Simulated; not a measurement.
Reactions of `[SiH3][Se][GaH][Cl]`.

Calculated with an electronic-structure code (gas phase, PBE0-D4/def2-TZVP geometries, no zero-point term in ΔE). CCSD(T)/CBS is the MP2 limit (def2-TZVPP, def2-QZVPP) plus CCSD(T) − MP2 in def2-TZVPP, frozen cores. This one scheme is used for every species, atoms too. DFT in def2-TZVPP. B3LYP here is the variant with VWN-RPA as its local correlation; programs differ in this. No spin–orbit coupling; open shells (•) take unrestricted orbitals. Spin–orbit coupling would lower the free atoms: a little for Cl, Si; clearly for Ga, Se. Bonds to Ga, Se are less sure, by a few kJ/mol each and by 10 to 20 or more in all where they break to atoms, as the def2 sets lack core-valence functions. Scalar relativity is left out up to krypton. One conformer a species, not always the lowest.

```json
{"reaction": "`[SiH3][Se][GaH][Cl]` + `BS` → `B[S][GaH][Cl]` + `[SiH3][SeH]`", "HF/CBS(def2) (kcal/mol)": "6.9", "B3LYP-D4 (kcal/mol)": "7.7", "B2PLYP (kcal/mol)": "7.3", "PBE-D4 (kcal/mol)": "7.7"}
{"reaction": "`[SiH3][Se][GaH][Cl]` + `N[SiH3]` → `N[SiH2][Se][SiH3]` + `[Cl][GaH2]`", "HF/CBS(def2) (kcal/mol)": "9.8", "B3LYP-D4 (kcal/mol)": "8.3", "B2PLYP (kcal/mol)": "9.0", "PBE-D4 (kcal/mol)": "7.1"}
{"reaction": "`[SiH3][Se][GaH][Cl]` + H₂S → `[SH][GaH][Cl]` + `[SiH3][SeH]`", "HF/CBS(def2) (kcal/mol)": "3.2", "B3LYP-D4 (kcal/mol)": "4.3", "B2PLYP (kcal/mol)": "3.6", "PBE-D4 (kcal/mol)": "4.0"}
{"reaction": "`[SiH3][Se][GaH][Cl]` + CH₃NH₂ → `NC[Se][SiH3]` + `[Cl][GaH2]`", "HF/CBS(def2) (kcal/mol)": "37.9", "B3LYP-D4 (kcal/mol)": "35.1", "B2PLYP (kcal/mol)": "35.7", "PBE-D4 (kcal/mol)": "34.2"}
{"reaction": "`[SiH3][Se][GaH][Cl]` + CH₃SH → `C[S][GaH][Cl]` + `[SiH3][SeH]`", "HF/CBS(def2) (kcal/mol)": "5.3", "B3LYP-D4 (kcal/mol)": "3.9", "B2PLYP (kcal/mol)": "4.1", "PBE-D4 (kcal/mol)": "3.5"}
{"reaction": "`[SiH3][Se][GaH][Cl]` + `C[SiH3]` → `[SiH3]C[Se][SiH3]` + `[Cl][GaH2]`", "HF/CBS(def2) (kcal/mol)": "41.3", "B3LYP-D4 (kcal/mol)": "39.2", "B2PLYP (kcal/mol)": "40.3", "PBE-D4 (kcal/mol)": "39.0"}
{"reaction": "`[SiH3][Se][GaH][Cl]` → Cl• + Ga• + 4 H• + Se• + Si•", "HF/CBS(def2) (kcal/mol)": "392.4", "B3LYP-D4 (kcal/mol)": "518.3", "B2PLYP (kcal/mol)": "514.2", "PBE-D4 (kcal/mol)": "521.5"}
{"reaction": "`[SiH3][Se][GaH][Cl]` + `CF` → `FC[Se][SiH3]` + `[Cl][GaH2]`", "HF/CBS(def2) (kcal/mol)": "39.2", "B3LYP-D4 (kcal/mol)": "37.2", "B2PLYP (kcal/mol)": "37.4", "PBE-D4 (kcal/mol)": "35.8"}
{"reaction": "`[SiH3][Se][GaH][Cl]` + `C[SeH]` → `C[Se][Se][SiH3]` + `[Cl][GaH2]`", "HF/CBS(def2) (kcal/mol)": "24.2", "B3LYP-D4 (kcal/mol)": "20.9", "B2PLYP (kcal/mol)": "22.7", "PBE-D4 (kcal/mol)": "20.5"}
{"reaction": "`[SiH3][Se][GaH][Cl]` + H₂ → `[Cl][GaH2]` + `[SiH3][SeH]`", "HF/CBS(def2) (kcal/mol)": "16.6", "B3LYP-D4 (kcal/mol)": "22.4", "B2PLYP (kcal/mol)": "21.3", "PBE-D4 (kcal/mol)": "23.2"}
```

**Question.** Give the CCSD(T)/CBS values in the same order. (Best estimate.)

**Answer.** The calculation gave: 7.6, 8.6, 4.8, 36.3, 4.4, 40.1, 529.9, 38.8, 23.3, 23.7 kcal/mol.

Largest T1 diagnostic: 0.015, for `BS`.

Wall-clock times of runs on species here (2 to 12 atoms): PBE-D4/def2-TZVPP single point (20 runs), 0.1 to 4.3 s each on 2 to 4 threads; PBE0-D4/def2-TZVPP single point (20 runs), 0.05 to 8.1 s each on 2 to 4 threads; PBE0-D4/def2-TZVP relaxation (20 runs), 0.15 s to 2.7 min each on 2 to 4 threads, plus one NVIDIA H100 GPU for one of the runs; CCSD(T)/def2-TZVPP single point (20 runs), 0.1 s to 4.2 min each on 2 to 4 threads, plus one NVIDIA H100 GPU for 2 of the runs; MP2/def2-QZVPP single point (11 runs), 4.9 to 32 s each on 2 to 4 threads, plus one NVIDIA H100 GPU for one of the runs; PBE0-D4/def2-TZVP vibrational analysis (17 runs), 0.15 s to 3.1 min each on 2 to 4 threads, plus one NVIDIA H100 GPU for one of the runs. They ran on various AMD EPYC, Arm Neoverse and Intel Xeon processors (where recorded). Some hosts and some GPUs were shared, and the program was a development build.
